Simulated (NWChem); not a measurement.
Species: C₂H₄O₂; SMILES C1OCO1

```xyz
8

C      0.9689     0.0000     0.0000
O      0.0000    -1.0241     0.0000
C     -0.9689     0.0000     0.0000
O      0.0000     1.0241     0.0000
H      1.6075     0.0000    -0.9068
H      1.6075     0.0000     0.9068
H     -1.6075     0.0000     0.9068
H     -1.6075     0.0000    -0.9068
```
Atoms are numbered in this order, from 1.

All runs: NWChem. The geometry was optimised at PBE0/def2-SVP. Ions are spin-unrestricted doublets at the neutral geometry; other ion states weren't tried.

Task: Estimate the computed values for LRC-wPBEh/def2-SVP. Quantities: vertical ionisation energy, ΔSCF (eV); −ε(HOMO) (eV).

Result: 
```json
{
 "vertical ionisation energy, ΔSCF (eV)": "9.79",
 "−ε(HOMO) (eV)": "9.00"
}
```
